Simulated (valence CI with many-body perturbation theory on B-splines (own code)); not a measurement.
# Fr24+ in brief

Calculated by valence CI with perturbative core correlation (CI+MBPT): three valence electrons over a frozen Dirac-Fock core [Kr] 4d10 4f14, a basis of 11 s, 11 p, 10 d, 8 f, 5 g, 2 h functions for each j, with the one-electron correlation potential Σ1 (screened to all orders), the two-electron term Σ2, the three-electron term Σ3, Breit, model QED; selected single and double excitations, second order for the rest, scaled by the run's own slope (own B-spline code, finite nucleus).

No measured levels were compared; by estimate levels hold to about 250 cm⁻¹ or 0.2 % of their energy and the worst to 1 %, as in measured heavy ions of charge 2 to 7. The list stops below the first excitations out of the core.

Levels are named by their leading jj configuration (3d3/2^4 stands for four electrons in 3d with j = 3/2), which in mixed levels can hold well under half, so a name can repeat and another be missing.

Rates and lifetimes use the calculated energies. Strong lines usually hold to 10 to 20 %, long lifetimes can be off by a factor of two.

Task: What is the ground level?

Result: (5s^2 5p1/2) J=1/2, composition 100 % 5s²5p ²P°, g = 0.663.

Task: Where does the other parity begin?

Result: At (5s 5p1/2^2) J=1/2, 453750 cm⁻¹.

Task: Name the longest-lived excited levels whose lifetime is computed, and their main decay.

Result: (5s^2 5p3/2) J=3/2 at 383840 cm⁻¹ lives 1.81 μs, mostly by M1 to (5s^2 5p1/2) J=1/2.

Task: Among levels below 874940 cm⁻¹, which E1 lines absorb most strongly from the ground level?

Result: to (5s 5p1/2 5p3/2) J=3/2 at 11.53 nm, f = 0.635; to (5s 5p1/2^2) J=1/2 at 22.04 nm, f = 0.116; to (5s 5p1/2 5p3/2) J=3/2 at 12.79 nm, f = 0.00627.

Task: What is the ionisation energy?

Result: 707.62 eV; NIST lists 720 ± 40 eV (theoretical).

Task: How well does LS coupling describe the low levels?

Result: Among the lowest 6 levels the leading LS term, summed over configurations, holds 79 % on average. For single configurations the figures are 78 % in LS and 98 % in jj coupling. Terms mix most in the J = 5/2 level at 818320 cm⁻¹, where the leading one holds 58 %.

Time and hardware: the calculation behind this took 87 s on one thread of AMD EPYC 7R43 (Zen 3). The host was shared, so the time is rough.
